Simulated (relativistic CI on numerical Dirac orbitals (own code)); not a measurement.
## Slater and spin-orbit integrals, Fl XCII

These numbers are calculated, not measured: Dirac-Coulomb-Breit CI, orbitals from a KLI potential per configuration, model QED, unscaled Slater integrals (own radial code, finite nucleus).

Slater integrals F^k, G^k are unscaled and averaged over j, outside the closed core [Ne]; ζ comes from projecting the Hamiltonian with its Breit term on Σ l·s of the shell.

- 3s2 3p6 3d5: F^2(3d,3d) = 1.0204e+06, F^4(3d,3d) = 658640, ζ(3d) = 1.7459e+06 cm⁻¹; <r>(3d) = 0.09976, <r^2>(3d) = 0.01154 (bohr units).
- 3s2 3p5 3d6: ζ(3p) = 1.6882e+07, F^2(3d,3d) = 1.0199e+06, F^4(3d,3d) = 658290, F^2(3p,3d) = 898730, G^1(3p,3d) = 964050, G^3(3p,3d) = 636480, ζ(3d) = 1.7393e+06 cm⁻¹; <r>(3p) = 0.1065, <r^2>(3p) = 0.0134, <r>(3d) = 0.09981, <r^2>(3d) = 0.01155 (bohr units).
- 3s2 3p4 3d7: F^2(3p,3p) = 872030, ζ(3p) = 1.6885e+07, F^2(3d,3d) = 1.0193e+06, F^4(3d,3d) = 657910, F^2(3p,3d) = 898520, G^1(3p,3d) = 964160, G^3(3p,3d) = 636450, ζ(3d) = 1.7327e+06 cm⁻¹; <r>(3p) = 0.1066, <r^2>(3p) = 0.01341, <r>(3d) = 0.09985, <r^2>(3d) = 0.01156 (bohr units).

**Question.** Give the Racah parameters of the d shell in 3s2 3p6 3d5.

**Answer.** B = F²/49 − 5F⁴/441 = 13357 cm⁻¹ and C = 35F⁴/441 = 52273 cm⁻¹.

Averages of the first 10 configurations, taken without configuration mixing, which lowers the lowest level and can move excited configurations by several eV; other configurations of the list can lie among them:

```json
{"Configuration": "3s2 3p6 3d5", "Parity": "even", "States": "252", "Average energy above the lowest level (eV)": "1091.2"}
{"Configuration": "3s2 3p5 3d6", "Parity": "odd", "States": "1260", "Average energy above the lowest level (eV)": "3052.0"}
{"Configuration": "3s2 3p4 3d7", "Parity": "even", "States": "1800", "Average energy above the lowest level (eV)": "5027.5"}
{"Configuration": "3s 3p6 3d6", "Parity": "even", "States": "420", "Average energy above the lowest level (eV)": "5599.6"}
{"Configuration": "3p6 3d7", "Parity": "even", "States": "120", "Average energy above the lowest level (eV)": "10129.1"}
{"Configuration": "3s2 3p6 3d4 4s", "Parity": "even", "States": "420", "Average energy above the lowest level (eV)": "5766.2"}
{"Configuration": "3s 3p5 3d7", "Parity": "odd", "States": "1440", "Average energy above the lowest level (eV)": "7557.6"}
{"Configuration": "3s2 3p6 3d4 4p", "Parity": "odd", "States": "1260", "Average energy above the lowest level (eV)": "6744.8"}
{"Configuration": "3s2 3p6 3d4 4d", "Parity": "even", "States": "2100", "Average energy above the lowest level (eV)": "7515.6"}
{"Configuration": "3s2 3p5 3d5 4s", "Parity": "odd", "States": "3024", "Average energy above the lowest level (eV)": "7713.1"}
```

The run behind this took 1.5 s on one thread (processor not recorded).
